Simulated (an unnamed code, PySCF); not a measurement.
C2H3ClN2Si, SMILES C1C=N[SiH](Cl)N=1. Atoms are numbered in the order given.

```xyz
9

Cl     2.0224    -0.4007     0.0000
Si     0.2549     0.6299     0.0000
N     -0.7965     0.1162     1.3465
C     -1.8272    -0.3526     0.7638
C     -1.8272    -0.3526    -0.7638
N     -0.7965     0.1162    -1.3465
H      0.5174     2.0863     0.0000
H     -2.6946    -0.7446     1.3224
H     -2.6946    -0.7446    -1.3224
```
Charge 0, spin multiplicity 1.

The structure is a stationary point at PBE0-D3(BJ)/def2-SVP. This is a generated structure with no PubChem entry under its InChIKey; it may be hypothetical.

Vertical ionisation energy (IE) and electron affinity (EA) in eV. Rows of orbital energies are one-electron estimates. Where ΔSCF, EOM or ADC give a negative EA the extra electron is unbound and the value depends on the basis.

```tsv
level	IE	EA
−ε(HOMO), −ε(LUMO), ωB97X/def2-TZVP (PySCF)	10.45	0.50
−ε(HOMO), −ε(LUMO), PBE/def2-TZVP (PySCF)	6.56	3.73
ΔSCF, PBE0/def2-SVPD (unnamed code), final states of multiplicity 2 and 2	10.16	0.93
ΔSCF, PBE/def2-SVPD (unnamed code), final states of multiplicity 2 and 2	9.63	0.98
```

Task: What vertical singlet–triplet gap does ΔSCF give with PBE0/def2-SVPD (unnamed code) and with PBE/def2-SVPD (unnamed code)? (An estimate is asked for; the answer gives what the named calculation found.)

Result: 3.02 and 2.63 eV (triplet above singlet where positive).
